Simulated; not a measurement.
Values are calculated unless marked as measured or tabulated.
Os2+, configuration [Kr] 4d10 4f14 5s2 5p5 5d6 6p1 (not the ground configuration).

Level of theory: Dirac Kohn-Sham, Wu-Cohen GGA, spin-unpolarised, spherical densities, point nucleus; open shells fill j = l - 1/2 first (a radial shooting solver on a logarithmic mesh with Libxc functionals).

Energy parts (eV):
part                       energy
total                  -470152.18
kinetic                 533859.32
electron-nucleus      -1176561.93
Hartree                 181770.67
exchange-correlation     -9220.24

Orbitals (lengths in bohr, moments of r in powers of bohr; r(max) is where P^2 peaks):
\begin{tabular}{lrrrrr}
orbital & occ. & eigenvalue (eV) & r(max) & <r^4> & small-component weight \\ \hline
1s1/2 & 2 & -73788.54 & 0.01102 & 5.121e-07 & 8.26e-02 \\
2s1/2 & 2 & -12861.24 & 0.06359 & 0.00007581 & 1.88e-02 \\
2p1/2 & 2 & -12314.52 & 0.04710 & 0.00004543 & 1.89e-02 \\
2p3/2 & 4 & -10782.91 & 0.05415 & 0.00006779 & 1.69e-02 \\
3s1/2 & 2 & -3011.070 & 0.1790 & 0.002784 & 6.23e-03 \\
3p1/2 & 2 & -2766.606 & 0.1674 & 0.002445 & 6.17e-03 \\
3p3/2 & 4 & -2432.627 & 0.1818 & 0.003287 & 5.61e-03 \\
3d3/2 & 4 & -2023.187 & 0.1421 & 0.002210 & 5.50e-03 \\
3d5/2 & 6 & -1950.853 & 0.1460 & 0.002418 & 5.34e-03 \\
4s1/2 & 2 & -654.2712 & 0.4053 & 0.06433 & 2.08e-03 \\
4p1/2 & 2 & -551.7172 & 0.4043 & 0.06965 & 1.98e-03 \\
4p3/2 & 4 & -473.2185 & 0.4344 & 0.09342 & 1.77e-03 \\
4d3/2 & 4 & -304.9775 & 0.4295 & 0.1166 & 1.57e-03 \\
4d5/2 & 6 & -290.4395 & 0.4389 & 0.1277 & 1.51e-03 \\
5s1/2 & 2 & -114.6722 & 0.9122 & 1.844 & 4.94e-04 \\
5p1/2 & 2 & -82.7728 & 0.9706 & 2.707 & 4.17e-04 \\
4f5/2 & 6 & -77.4451 & 0.4030 & 0.3039 & 1.13e-03 \\
4f7/2 & 8 & -74.6310 & 0.4078 & 0.3237 & 1.10e-03 \\
5p3/2 & 3 & -70.1943 & 1.051 & 3.807 & 3.57e-04 \\
5d3/2 & 4 & -27.9163 & 1.295 & 14.83 & 1.99e-04 \\
5d5/2 & 2 & -26.6348 & 1.332 & 16.75 & 1.87e-04 \\
6s1/2 & 0 & -23.0977 & 2.256 & 74.21 & 8.55e-05 \\
6p1/2 & 1 & -16.3989 & 2.628 & 148.9 & 6.14e-05 \\
6p3/2 & 0 & -14.8918 & 2.847 & 200.8 & 5.37e-05 \\
\end{tabular}

The highest occupied level is 6p1/2 at -16.399 eV. The configuration is held as typed, so some empty levels lie below it. Summed over all electrons, <r^2> = 48.38 bohr^2, which gives a Langevin (diamagnetic) susceptibility term of -38.3 x 10^-6 cm^3/mol.

The run behind this needed 0.16 s of wall time on one thread (processor not recorded).
